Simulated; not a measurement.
All-electron atom: No50+ in [Kr] 4d10 4f6 (the NIST ground configuration). All-electron calculation, Dirac Kohn-Sham, relativistic LDA (MacDonald-Vosko exchange, VWN5 correlation), spin-unpolarised, spherical densities, finite nucleus; open shells fill j = l - 1/2 first; Fermi nuclear charge, rms radius 5.9 fm (estimated from 0.836 A^(1/3) + 0.57 fm). Program: a radial shooting solver on a logarithmic mesh with Libxc functionals.

Spin-orbit splittings of the eigenvalues, e(l+1/2) - e(l-1/2), with zeta = 2 splitting/(2l+1) and mean radii in bohr:

shell  occ.  splitting (eV)  zeta (eV)  <r> j=l-1/2  <r> j=l+1/2
2p        6            6375       4250      0.03827      0.04988
3p        6            1527       1018       0.1169       0.1371
3d       10           291.8      116.7       0.1174       0.1232
4p        6           465.8      310.5       0.2565       0.2899
4d       10           87.13      34.85       0.2786       0.2874
4f        6           26.86      7.673       0.2611       0.2651

Cost: the run behind this took 0.1 s on one thread (processor not recorded).
